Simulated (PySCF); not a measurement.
B(OMe)(PH2)2 (CH7BOP2), SMILES COB(P)P.

Geometry: B3LYP-D3(BJ)/def2-SVP. This is a generated structure with no PubChem entry under its InChIKey; it may be hypothetical. The values are those of a single conformer.

Two levels are set side by side: TDA-PBE/def2-SVPD (PySCF) and TDA-B3LYP/def2-SVPD (PySCF). Vertical, same geometry. The lowest singlet is HOMO→LUMO 94 % with PBE and HOMO→LUMO 93 % with the other functional; states are paired by order. Differences are taken from unrounded values.

```
quantity                               TDA-B3LYP
-------------------------------------  ---------
lowest singlet excitation (eV)              4.92
lowest triplet excitation (TDA) (eV)        4.09
first bright state (f over 0.05) (eV)       4.92
its oscillator strength                     0.10
```

Question: What does TDA-PBE give, and how far is it from TDA-B3LYP? (An estimate is asked for; the answer gives what the named calculation found.)

Answer: 
```csv
quantity,TDA-PBE,TDA-PBE minus TDA-B3LYP
lowest singlet excitation (eV),4.64,-0.28
lowest triplet excitation (TDA) (eV),3.80,-0.29
first bright state (f over 0.05) (eV),4.64,-0.28
its oscillator strength,0.10,0.00
```

Functionals without exact exchange tend to place singlet excitations lower, as here. Differences between two approximate levels are no errors against the true value.

Rough cost on one machine, each run with all the roots and properties that it gave: TDA-B3LYP against TDA-PBE within a factor of 2.
